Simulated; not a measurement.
Born–Oppenheimer molecular dynamics of BClFH2N (6 atoms, charge 0, multiplicity 1). It starts from a relaxed structure.

The calculation used RKS B3LYP/def2-SVPD.

| Item | Value |
| --- | --- |
| ensemble | NVE (velocity Verlet) |
| time step | 0.25 fs |
| steps asked | 150 |
| starting velocities drawn for | 700 K |
| masses | H 10 u |
| seed | 242456 |

Frames 0.25 fs apart, positions in Å, forces in eV/Å.

Velocities at 27.5 fs (Å/ps):

```
B 4.53 1.02 -0.46
N -3.74 1.71 3.33
H 2.38 0.39 4.42
H -5.41 -2.53 -4.31
Cl 2.46 0.25 -1.56
F -2.81 -1.19 0.67
```

```xyz
6
Properties=species:S:1:pos:R:3:forces:R:3 time_fs=27.5 energy_less_start_eV=0.263 T=192
B 0.010 0.052 0.097 -0.21 -0.39 -2.40
N 0.063 0.187 1.439 -1.62 -0.77 2.14
H -0.832 -0.104 1.864 0.70 0.42 0.28
H 0.879 -0.102 1.958 0.11 0.35 0.14
Cl 1.531 0.120 -0.799 0.31 0.02 -0.62
F -1.150 -0.182 -0.576 0.69 0.38 0.45
6
Properties=species:S:1:pos:R:3:forces:R:3 time_fs=27.75 energy_less_start_eV=0.260 T=198
B 0.011 0.053 0.097 -0.27 -0.40 -2.37
N 0.062 0.188 1.440 -1.59 -0.75 2.04
H -0.831 -0.104 1.865 0.66 0.40 0.29
H 0.878 -0.102 1.957 0.15 0.34 0.18
Cl 1.532 0.121 -0.800 0.31 0.02 -0.61
F -1.151 -0.182 -0.575 0.74 0.38 0.47
6
Properties=species:S:1:pos:R:3:forces:R:3 time_fs=28 energy_less_start_eV=0.256 T=205
B 0.012 0.053 0.096 -0.33 -0.40 -2.32
N 0.061 0.188 1.441 -1.56 -0.73 1.94
H -0.830 -0.104 1.867 0.61 0.39 0.30
H 0.876 -0.103 1.956 0.19 0.33 0.21
Cl 1.532 0.121 -0.800 0.30 0.02 -0.60
F -1.152 -0.182 -0.575 0.78 0.39 0.48
6
Properties=species:S:1:pos:R:3:forces:R:3 time_fs=28.25 energy_less_start_eV=0.252 T=213
B 0.013 0.053 0.096 -0.38 -0.40 -2.26
N 0.060 0.188 1.442 -1.53 -0.71 1.81
H -0.830 -0.103 1.868 0.56 0.37 0.32
H 0.875 -0.103 1.955 0.23 0.31 0.24
Cl 1.533 0.121 -0.800 0.30 0.02 -0.60
F -1.152 -0.183 -0.575 0.82 0.40 0.49
6
Properties=species:S:1:pos:R:3:forces:R:3 time_fs=28.5 energy_less_start_eV=0.248 T=221
B 0.015 0.053 0.095 -0.44 -0.40 -2.19
N 0.059 0.189 1.443 -1.49 -0.69 1.68
H -0.829 -0.103 1.869 0.51 0.36 0.33
H 0.874 -0.104 1.954 0.27 0.30 0.27
Cl 1.533 0.121 -0.801 0.29 0.02 -0.59
F -1.153 -0.183 -0.575 0.86 0.40 0.49
6
Properties=species:S:1:pos:R:3:forces:R:3 time_fs=28.75 energy_less_start_eV=0.243 T=230
B 0.015 0.053 0.095 -0.49 -0.40 -2.10
N 0.058 0.189 1.444 -1.44 -0.66 1.54
H -0.828 -0.103 1.870 0.45 0.34 0.35
H 0.872 -0.105 1.953 0.31 0.29 0.30
Cl 1.534 0.121 -0.801 0.29 0.02 -0.59
F -1.154 -0.183 -0.575 0.89 0.41 0.50
6
Properties=species:S:1:pos:R:3:forces:R:3 time_fs=29 energy_less_start_eV=0.239 T=238
B 0.017 0.054 0.094 -0.54 -0.40 -2.01
N 0.056 0.189 1.446 -1.39 -0.64 1.39
H -0.827 -0.103 1.871 0.38 0.32 0.37
H 0.871 -0.105 1.952 0.34 0.28 0.33
Cl 1.535 0.121 -0.802 0.29 0.02 -0.58
F -1.154 -0.183 -0.574 0.92 0.41 0.50
6
Properties=species:S:1:pos:R:3:forces:R:3 time_fs=29.25 energy_less_start_eV=0.234 T=247
B 0.018 0.054 0.093 -0.59 -0.39 -1.90
N 0.055 0.189 1.447 -1.33 -0.61 1.22
H -0.827 -0.103 1.872 0.31 0.29 0.39
H 0.870 -0.106 1.951 0.38 0.27 0.36
Cl 1.535 0.121 -0.802 0.28 0.02 -0.57
F -1.155 -0.184 -0.574 0.95 0.42 0.50
6
Properties=species:S:1:pos:R:3:forces:R:3 time_fs=29.5 energy_less_start_eV=0.230 T=256
B 0.018 0.054 0.092 -0.64 -0.39 -1.79
N 0.054 0.190 1.448 -1.26 -0.58 1.06
H -0.826 -0.102 1.874 0.24 0.27 0.42
H 0.869 -0.106 1.950 0.41 0.25 0.39
Cl 1.536 0.121 -0.803 0.28 0.03 -0.57
F -1.155 -0.184 -0.574 0.97 0.42 0.49
6
Properties=species:S:1:pos:R:3:forces:R:3 time_fs=29.75 energy_less_start_eV=0.226 T=264
B 0.019 0.054 0.091 -0.68 -0.38 -1.67
N 0.052 0.190 1.450 -1.19 -0.55 0.88
H -0.825 -0.102 1.875 0.17 0.24 0.44
H 0.867 -0.107 1.949 0.44 0.24 0.42
Cl 1.537 0.121 -0.803 0.28 0.03 -0.56
F -1.156 -0.184 -0.574 1.00 0.42 0.49
6
Properties=species:S:1:pos:R:3:forces:R:3 time_fs=30 energy_less_start_eV=0.222 T=272
B 0.020 0.054 0.089 -0.73 -0.38 -1.54
N 0.051 0.190 1.451 -1.12 -0.52 0.70
H -0.824 -0.102 1.876 0.09 0.21 0.47
H 0.866 -0.107 1.948 0.47 0.23 0.45
Cl 1.537 0.121 -0.804 0.27 0.03 -0.56
F -1.156 -0.184 -0.573 1.02 0.43 0.48
6
Properties=species:S:1:pos:R:3:forces:R:3 time_fs=30.25 energy_less_start_eV=0.218 T=279
B 0.021 0.054 0.088 -0.77 -0.37 -1.41
N 0.049 0.190 1.453 -1.03 -0.49 0.52
H -0.823 -0.101 1.878 0.00 0.19 0.50
H 0.865 -0.107 1.947 0.49 0.22 0.47
Cl 1.538 0.121 -0.804 0.27 0.03 -0.55
F -1.157 -0.184 -0.573 1.03 0.43 0.47
```

Of the whole run (38 fs, mean temperature of the second half 235 K): The conserved energy stayed within 0.019 meV per atom of its start (net change 0.015 meV per atom), so the integration is sound. A run of 0.037 ps of so small a system gives no equilibrium averages.

Run time: 3.1 min on 2 threads of Intel(R) Xeon(R) Platinum 8488C (Sapphire Rapids), on a shared host, peak memory 0.22 GiB.
